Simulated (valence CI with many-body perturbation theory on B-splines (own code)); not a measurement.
## Cn⁷⁹⁺: electric-dipole lines

Method: relativistic CI+MBPT: five valence electrons over a frozen Dirac-Fock core [Ar] 3d10, radial functions for each j: 11 s, 11 p, 10 d, 8 f, 5 g, 2 h, with the one-electron correlation potential Σ1, the two-electron term Σ2, the three-electron term Σ3, Breit, model QED; selected CI, second order for the rest, scaled by the run's own slope (own B-spline code, finite nucleus).

No measured spectrum was set against this ion. As an estimate, large intervals hold to a few tenths of a per cent, small ones and those within an open d or f shell to about a per cent. Among the levels kept, up to 2300 cm⁻¹ of a level comes from second order outside the variational space, and about a tenth of that is noise between levels of different J, which matters for small intervals. The start configuration was taken from a lighter ion of the sequence.

Lines 201 to 250 of 574 in falling wavelength, among levels below 19035 × 10³ cm⁻¹, chosen from the strongest by gf and those to the six lowest levels. Wavelengths and rates use the calculated energies. Electric multipoles are in the length gauge, E1 and E2 with the static RPA response of the core. Weak lines are less certain than strong ones. Lines between different terms over intervals too small for the method are left out, as are lines whose strength nearly cancels. Where a level lies close to another of its J and parity, the split of strength between their lines is uncertain. The highest levels of a list are the least certain.

Levels are named by their leading jj configuration (3d3/2^4 stands for four electrons in 3d with j = 3/2), which in mixed levels can hold well under half, so a name can repeat and another be missing. Letters in brackets count levels of one name in rising energy.

| λ vac (nm) | Upper | Lower | A (s⁻¹) | log gf | Branch % |
| --- | --- | --- | --- | --- | --- |
| 3.215 | (4s^2 4p1/2 4d5/2 4f7/2) J=9/2 [b] | (4s^2 4p1/2 4d5/2^2) J=7/2 | 1.97e+12 | 0.49 | 50.2 |
| 3.194 | (4s 4p1/2^2 4d3/2 4f7/2) J=11/2 | (4s 4p1/2^2 4d3/2 4d5/2) J=9/2 | 4.65e+11 | -0.07 | 61.6 |
| 3.190 | (4s^2 4p1/2 4p3/2 4f7/2) J=11/2 | (4s^2 4p1/2 4p3/2 4d5/2) J=9/2 | 8.36e+11 | 0.18 | 99.9 |
| 3.177 | (4s^2 4p1/2 4d3/2 4f7/2) J=9/2 [b] | (4s^2 4p1/2 4p3/2 4f5/2) J=7/2 [b] | 4.75e+11 | -0.14 | 0.9 |
| 3.175 | (4s^2 4p1/2 4p3/2 4f7/2) J=9/2 [b] | (4s^2 4p1/2 4p3/2 4d5/2) J=9/2 | 2.12e+11 | -0.49 | 26.7 |
| 3.172 | (4s 4p1/2^2 4p3/2 4f7/2) J=11/2 | (4s 4p1/2^2 4p3/2 4d5/2) J=9/2 | 7.68e+11 | 0.14 | 87.8 |
| 3.169 | (4s^2 4p1/2 4d5/2 4f7/2) J=3/2 [b] | (4s^2 4p1/2 4d5/2^2) J=5/2 | 2.46e+11 | -0.83 | 7.2 |
| 3.167 | (4s^2 4p1/2 4p3/2 4f7/2) J=9/2 [a] | (4s^2 4p1/2 4p3/2 4d5/2) J=7/2 [a] | 9.51e+11 | 0.16 | 95.6 |
| 3.156 | (4s 4p1/2^2 4d3/2 4f7/2) J=7/2 [b] | (4s 4p1/2^2 4d3/2 4d5/2) J=7/2 [a] | 8.58e+10 | -0.99 | 9.5 |
| 3.150 | (4s^2 4p1/2 4p3/2 4f7/2) J=5/2 [b] | (4s^2 4p1/2 4p3/2 4d5/2) J=5/2 [a] | 2.84e+11 | -0.60 | 20.1 |
| 3.147 | (4s^2 4p1/2 4p3/2 4f7/2) J=7/2 [a] | (4s^2 4p1/2 4p3/2 4d5/2) J=7/2 [a] | 1.17e+11 | -0.86 | 4.6 |
| 3.141 | (4s 4p1/2^2 4p3/2 4f7/2) J=9/2 [b] | (4s 4p1/2^2 4p3/2 4d5/2) J=7/2 [a] | 1.93e+11 | -0.55 | 1.0 |
| 3.128 | (4s 4p1/2^2 4p3/2 4f7/2) J=9/2 [a] | (4s 4p1/2^2 4p3/2 4d5/2) J=9/2 | 1.99e+11 | -0.53 | 17.0 |
| 3.107 | (4s^2 4p1/2 4p3/2 4f7/2) J=3/2 | (4s^2 4p1/2 4p3/2 4d5/2) J=3/2 [a] | 2.47e+11 | -0.84 | 24.0 |
| 3.106 | (4s^2 4p1/2 4p3/2 4f7/2) J=7/2 [b] | (4s^2 4p1/2 4p3/2 4d5/2) J=7/2 [a] | 8.20e+10 | -1.02 | 8.6 |
| 2.802 | (4s^2 4p1/2 4d5/2 4f5/2) J=9/2 [b] | (4s^2 4p1/2 4p3/2 4f7/2) J=7/2 [a] | 1.60e+11 | -0.73 | 3.4 |
| 2.794 | (4s^2 4p1/2 4p3/2 4d3/2) J=7/2 | (4s^2 4p1/2^2 4f5/2) J=5/2 | 9.29e+08 | -3.06 | 5.0 |
| 2.698 | (4s^2 4p1/2 4d3/2 4f7/2) J=7/2 [b] | (4s 4p1/2^2 4p3/2 4d5/2) J=5/2 [b] | 9.54e+10 | -1.08 | 0.2 |
| 2.697 | (4s 4p1/2^2 4d5/2^2) J=5/2 | (4s 4p1/2^2 4p3/2 4d5/2) J=3/2 [b] | 8.10e+11 | -0.28 | 17.6 |
| 2.693 | (4s 4p1/2^2 4d3/2 4d5/2) J=7/2 [b] | (4s 4p1/2^2 4p3/2 4d3/2) J=5/2 [b] | 3.88e+11 | -0.47 | 10.3 |
| 2.682 | (4s^2 4p1/2 4d5/2 4f5/2) J=9/2 [a] | (4s^2 4p1/2 4p3/2 4f5/2) J=9/2 | 1.44e+11 | -0.81 | 3.7 |
| 2.682 | (4s 4p1/2^2 4p3/2 4d5/2) J=3/2 [a] | (4s 4p1/2^2 4p3/2^2) J=3/2 | 8.88e+11 | -0.42 | 19.0 |
| 2.678 | (4s^2 4p1/2 4d5/2 4f5/2) J=7/2 [a] | (4s^2 4p1/2 4p3/2 4f5/2) J=9/2 | 1.22e+11 | -0.98 | 2.9 |
| 2.673 | (4s 4p1/2^2 4p3/2 4d5/2) J=3/2 [a] | (4s 4p1/2^2 4p3/2^2) J=1/2 | 2.11e+11 | -1.04 | 4.5 |
| 2.671 | (4s^2 4p1/2 4d5/2 4f7/2) J=11/2 [a] | (4s^2 4p1/2 4p3/2 4f7/2) J=9/2 [b] | 1.63e+11 | -0.68 | 7.0 |
| 2.668 | (4s 4p1/2^2 4d5/2^2) J=9/2 | (4s 4p1/2^2 4p3/2 4d5/2) J=7/2 [b] | 1.13e+12 | 0.08 | 25.1 |
| 2.666 | (4s 4p1/2^2 4d3/2 4d5/2) J=5/2 [b] | (4s 4p1/2^2 4p3/2 4d3/2) J=5/2 [b] | 4.81e+11 | -0.51 | 13.8 |
| 2.666 | (4s^2 4p1/2 4d3/2 4f5/2) J=3/2 [a] | (4s^2 4p1/2 4d3/2^2) J=3/2 | 4.76e+11 | -0.69 | 9.8 |
| 2.653 | (4s^2 4p1/2 4d5/2^2) J=3/2 | (4s^2 4p1/2 4p3/2 4d5/2) J=1/2 | 1.26e+12 | -0.28 | 25.0 |
| 2.653 | (4s 4p1/2^2 4d5/2^2) J=7/2 | (4s 4p1/2^2 4p3/2 4d5/2) J=5/2 [b] | 3.22e+12 | 0.43 | 40.8 |
| 2.653 | (4s 4p1/2^2 4d5/2^2) J=3/2 | (4s 4p1/2^2 4p3/2 4d5/2) J=5/2 [b] | 5.60e+11 | -0.63 | 12.0 |
| 2.648 | (4s 4p1/2^2 4d3/2 4d5/2) J=7/2 [a] | (4s 4p1/2^2 4p3/2 4d3/2) J=7/2 | 3.34e+11 | -0.55 | 27.6 |
| 2.646 | (4s^2 4p1/2 4d5/2^2) J=7/2 | (4s^2 4p1/2 4p3/2 4d5/2) J=7/2 [b] | 1.82e+11 | -0.82 | 3.3 |
| 2.645 | (4s^2 4p1/2 4d3/2 4d5/2) J=7/2 [a] | (4s^2 4p1/2 4p3/2 4d3/2) J=7/2 | 5.46e+11 | -0.34 | 46.1 |
| 2.645 | (4s^2 4p1/2 4d5/2 4f7/2) J=7/2 [a] | (4s^2 4p1/2 4p3/2 4f7/2) J=7/2 [b] | 3.19e+11 | -0.57 | 11.0 |
| 2.644 | (4s^2 4p1/2 4d5/2 4f5/2) J=9/2 [b] | (4s^2 4p1/2 4d3/2 4d5/2) J=7/2 [b] | 3.46e+12 | 0.56 | 72.9 |
| 2.643 | (4s^2 4p1/2 4d5/2 4f7/2) J=3/2 [a] | (4s^2 4p1/2 4p3/2 4f7/2) J=3/2 | 1.37e+12 | -0.24 | 43.2 |
| 2.635 | (4s^2 4p1/2 4d5/2 4f7/2) J=9/2 [a] | (4s^2 4p1/2 4p3/2 4f7/2) J=9/2 [b] | 1.19e+12 | 0.09 | 44.3 |
| 2.633 | (4s^2 4p1/2 4d5/2^2) J=5/2 | (4s^2 4p1/2 4p3/2 4d5/2) J=3/2 [b] | 1.39e+12 | -0.06 | 30.0 |
| 2.630 | (4s^2 4p1/2 4d5/2 4f7/2) J=13/2 | (4s^2 4p1/2 4p3/2 4f7/2) J=11/2 | 1.99e+12 | 0.46 | 99.9 |
| 2.629 | (4s^2 4p1/2 4d5/2 4f5/2) J=7/2 [b] | (4s^2 4p1/2 4d3/2 4d5/2) J=5/2 [b] | 2.28e+12 | 0.28 | 54.2 |
| 2.628 | (4s 4p1/2^2 4d5/2^2) J=3/2 | (4s 4p1/2^2 4p3/2 4d5/2) J=3/2 [b] | 9.28e+11 | -0.42 | 19.8 |
| 2.628 | (4s^2 4p1/2 4d5/2^2) J=9/2 | (4s^2 4p1/2 4p3/2 4d5/2) J=7/2 [b] | 3.61e+12 | 0.57 | 77.5 |
| 2.627 | (4s^2 4p1/2 4d5/2 4f7/2) J=9/2 [a] | (4s^2 4p1/2 4p3/2 4f7/2) J=7/2 [b] | 5.71e+11 | -0.23 | 21.3 |
| 2.626 | (4s^2 4p1/2 4d5/2 4f7/2) J=5/2 [a] | (4s^2 4p1/2 4p3/2 4f7/2) J=5/2 [b] | 1.40e+12 | -0.06 | 44.0 |
| 2.626 | (4s^2 4p1/2 4d3/2 4d5/2) J=9/2 | (4s^2 4p1/2 4p3/2 4d3/2) J=7/2 | 3.98e+11 | -0.39 | 82.4 |
| 2.625 | (4s 4p1/2^2 4d3/2 4d5/2) J=5/2 [b] | (4s 4p1/2^2 4p3/2 4d3/2) J=3/2 [b] | 5.62e+11 | -0.46 | 16.1 |
| 2.625 | (4s^2 4p1/2 4d5/2^2) J=7/2 | (4s^2 4p1/2 4p3/2 4d5/2) J=5/2 [b] | 3.89e+12 | 0.51 | 71.5 |
| 2.624 | (4s^2 4p1/2 4d5/2 4f7/2) J=9/2 [a] | (4s^2 4p1/2 4p3/2 4f7/2) J=11/2 | 1.16e+11 | -0.92 | 4.3 |
| 2.623 | (4s^2 4p1/2 4d5/2 4f5/2) J=5/2 [b] | (4s^2 4p1/2 4d3/2 4d5/2) J=3/2 [b] | 1.21e+12 | -0.13 | 29.6 |

(1) How does gf follow from A for the line at 3.175 nm?

Results:

(1) gf = 1.4992 × (2J+1)_upper × A / σ², with σ = 3150026 cm⁻¹ and 2J+1 = 10: gf = 0.320.

A run of the calculation behind this needed 4.4 min of wall time on one thread of Arm Neoverse V2. The host was shared, so the time is rough.
